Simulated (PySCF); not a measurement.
Constitutional and geometric isomers with formula C3H4O. All species are isolated molecules in the gas phase. One relaxed conformer stands for each flexible species; it need not be the lowest. Strings in code marks are SMILES.

Delta-SCF ions had no search for a lower state. Excitations are Tamm–Dancoff values on a coarser integration grid. The basis has no diffuse functions, so Rydberg states are missing or too high.

A: `C1CC1=O`
B: `C#COC`
C: `O1C(C1)=C`
D: `CC#CO`
E: `CC=C=O`
F: `C#CCO`

Task: Put the candidates in order of T1 excitation (TDA), lowest first, for PBE-D3(BJ)/def2-TZVP // M06-2X/def2-TZVP (PySCF 2.14.0).

Result: A (3.08 eV), E (3.17 eV), C (4.65 eV), D (4.98 eV), F (5.33 eV), B (5.68 eV)
